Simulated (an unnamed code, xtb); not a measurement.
One start relaxed at several levels (xtb for GFN2-xTB, else the unnamed code in def2-TZVP; the unnamed code runs unrestricted): GeH5Si (intended: SMILES [SiH2][GeH3]), torsions set: H3-Si1-Ge2-H5 = 0 deg.

```xyz
7

Si     0.1741     1.2388    -0.7125
Ge    -0.0071    -0.6017     0.6842
H     -1.0938     1.6519    -1.3157
H      1.1444     1.0795    -1.7959
H     -1.4078    -1.1406     0.7949
H      0.7838    -1.7930     0.2244
H      0.4066    -0.4350     2.1204
```
Charge 0, spin multiplicity 2.

Saddle points are followed down their imaginary modes. Bonds are judged by distance (1.2 times the sum of covalent radii, 1.32 for bridging hydrogen, 1.5 where pieces are held stiffly; atoms across a flat four-ring of two O, N, S or halogen bridges, and doubly bridged s-block atoms, are not joined).

The multiplicity alone is fixed; the levels may sit in different spatial states.

```tsv
level	first stationary point	lowering from it (kcal/mol)	final structure	point group	Ge–Si bonds (Å)	Ge–H bonds (Å)	Si–H bonds (Å)	lowest mode (cm⁻¹)	rough cost (core-s, shared machine)
GFN2-xTB	first-order saddle, 66i cm⁻¹	0.1	same bonds	C1	2.318	1.501 to 1.506	1.465	27	-
PBE	minimum	0.0	same bonds	Cs	2.382	1.547 to 1.552	1.499	111	200
PBE0	minimum	0.0	same bonds	Cs	2.372	1.537 to 1.541	1.489	116	200
```

GFN2-xTB: This xTB method has no spin polarisation; the multiplicity only sets the occupations. The relaxation from the eclipsed saddle stopped on the very flat torsion, short of the staggered form; the C1 symmetry, the lowering and the lowest mode belong to that stopping point, not to a fully converged minimum.
PBE, PBE0: At the end point <S²> = 0.75.
